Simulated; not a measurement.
Results of a calculation; reference values are marked as such.
Mean orbital radii <r> (bohr) of the radium ion Ra2+, [Rn], at several levels of relativity; Dirac values are averaged over j with weights 2j + 1. Spin-unpolarised spherical Kohn-Sham, BLYP, point nucleus unless stated (finite: rms radius 5.7211 fm), a radial shooting solver on a logarithmic mesh with Libxc functionals. A level marked "c x" has the speed of light scaled by that factor and shares open shells by 2j + 1; other Dirac levels either fill j = l - 1/2 first or share by 2j + 1.

shell,non-rel.,"Dirac, 2j+1 shares, finite nucleus","Dirac, c x 1.25","Dirac, c x 3","change of magnitude, last against first (%)"
3d,0.1485,0.1463,0.1470,0.1483,-0.18
4s,0.3881,0.3438,0.3608,0.3836,-1.16
4p,0.3886,0.3667,0.3749,0.3863,-0.59
4d,0.3874,0.3845,0.3854,0.3870,-0.10
4f,0.3806,0.3883,0.3852,0.3813,+0.19
5s,0.8205,0.7324,0.7664,0.8117,-1.08
5p,0.8625,0.8222,0.8374,0.8583,-0.49
5d,0.9849,0.9978,0.9920,0.9859,+0.10
6s,1.870,1.672,1.750,1.851,-1.04
6p,2.121,2.059,2.083,2.115,-0.30
5f (empty),1.805,2.423,2.124,1.847,+2.35
7s (empty),4.294,3.949,4.087,4.261,-0.77

Run times: 4 timed runs behind this took 0.13 to 0.18 s of wall time each, on one thread (processor not recorded).
